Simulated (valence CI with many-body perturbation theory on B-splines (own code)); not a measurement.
# Which ion has this spectrum?

A relativistic CI+MBPT calculation for an atom or ion with 5 electrons gives these levels (eV):

```tsv
J	Parity	E	g
1/2	odd	0	0.50
1/2	even	427	1.86
3/2	odd	14768	1.24
3/2	even	14976	1.55
5/2	even	15004	1.21
3/2	even	15173	0.91
1/2	even	15181	1.27
3/2	odd	15600	1.24
5/2	even	29797	1.36
1/2	even	30021	1.84
3/2	even	30025	1.12
3/2	odd	30250	1.38
5/2	odd	30256	1.09
1/2	odd	30386	0.50
```

The energies are calculated, and their last digits are not significant.

(1) Which is it?
A. Ts112+
B. Mc110+
C. Lv111+
D. Fl109+

## Answers

(1) A. Ts112+, ground level (2s^2 2p1/2) J=1/2.

Cost: the calculation behind this took 1.9 min of wall time on one thread of Arm Neoverse V2. The host was shared with other jobs.
